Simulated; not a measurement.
Consider the ligand exchange at a B–C bond: `BC(F)Br` + `N[SiH3]` → `BN[SiH3]` + `FCBr`.

Isolated molecules relaxed with PBE0-D4/def2-TZVP; ΔE leaves out vibrations. CBS: MP2 limit from def2 TZ/QZ plus the TZ coupled-cluster correction, frozen cores. This one scheme is used for every species. Functionals use def2-TZVPP. B3LYP here is the variant with VWN-RPA as its local correlation; programs differ in this. HSE06 is defined as in plane-wave codes. For Br outer-core shells are correlated without core-valence functions, which leaves a few kJ/mol of doubt a bond. Scalar relativity is left out up to krypton. Close contacts that the SMILES don't draw, and that count in the energies: Br···B 2.28 Å in `BC(F)Br`.

```tsv
level	ΔE (kJ/mol)	difference from CCSD(T)/CBS
r2SCAN-D4	-107.2	9.2
B3LYP	-120.5	-4.1
HSE06	-109.9	6.5
LC-ωPBE	-118.7	-2.3
HF/def2-SVP	-148.8	-32.4
CCSD(T)/def2-SVP	-133.6	-17.2
HF/def2-TZVPP	-141.9	-25.5
MP2/def2-TZVPP	-117.2	-0.8
MP2/CBS(def2)	-115.0	1.4
CCSD/CBS(def2)	-121.2	-4.8
CCSD(T)/CBS	-116.4	0
```

Largest T1 diagnostic among the species: 0.012.

From BLYP to BHLYP (50 % exact exchange), in def2-TZVPP and without D4, ΔE moves by −11.6 kJ/mol. Leaving LDA and LC-ωPBE aside and taking each functional with its dispersion term where it has one, the values, not all of them listed here, spread over 24.0 kJ/mol, from BHLYP-D4 to PBE-D4. LDA lies +4.3 kJ/mol from PBE without D4. At CCSD(T), def2-SVP lies −17.2 kJ/mol from the extrapolated value and def2-TZVPP −2.2 kJ/mol.

CCSD(T)/CBS has its own doubt, a few kJ/mol and more with outer-core shells, so smaller differences from it don't rank the levels.

Wall-clock times of runs on species here (5 to 9 atoms): CCSD(T)/def2-SVP single point (4 runs), 0.3 to 5.5 s each; PBE0-D4/def2-TZVPP single point (4 runs), 0.6 to 3.5 s each; r2SCAN-D4/def2-TZVPP single point (4 runs), 1.2 to 5.5 s each; PBE0-D4/def2-TZVP vibrational analysis (4 runs), 14 s to 2 min each. They ran on 2 to 4 threads of Arm Neoverse V1 or Arm Neoverse V2 (where recorded). Some hosts were shared, so the times are rough. The program was a development build.
